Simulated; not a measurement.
`O[SiH2][CH2][GeH3]` + `C1=CN1` → `[GeH3][N]1C=C1` + `C[SiH2]O`  (ligand exchange at a Ge–C bond)

Calculated with an electronic-structure code (gas phase, PBE0-D4/def2-TZVP geometries, no zero-point term in ΔE). CBS: MP2 limit from def2 TZ/QZ plus the TZ coupled-cluster correction, frozen cores. This one scheme is used for every species. For Ge outer-core shells are correlated without core-valence functions, which leaves a few kJ/mol of doubt a bond. Scalar relativity is left out up to krypton. Each species was taken in one conformer, which may not be the lowest.

| species | CCSD(T)/CBS(def2) energy (Eh) |
| --- | --- |
| `O[SiH2][CH2][GeH3]` | -2483.27974 |
| `C1=CN1` | -132.46664 |
| `[GeH3][N]1C=C1` | -2209.77329 |
| `C[SiH2]O` | -405.96945 |

(1) Work out ΔE.

Largest T1 diagnostic among the species: 0.013.

Results:

(1) ΔE = (-2209.77329) + (-405.96945) − (-2483.27974) − (-132.46664) = 0.00364 Eh = +9.6 kJ/mol.

From PBE to PBE0 (25 % exact exchange), in def2-TZVPP and without D4, ΔE moves by +5.0 kJ/mol.

Wall-clock times of runs on species here: PBE0-D4/def2-TZVP vibrational analysis (3 runs), 23 s to 2.4 min each. They ran on 2 threads of Arm Neoverse V2 (where recorded). Some shared hosts; development build.
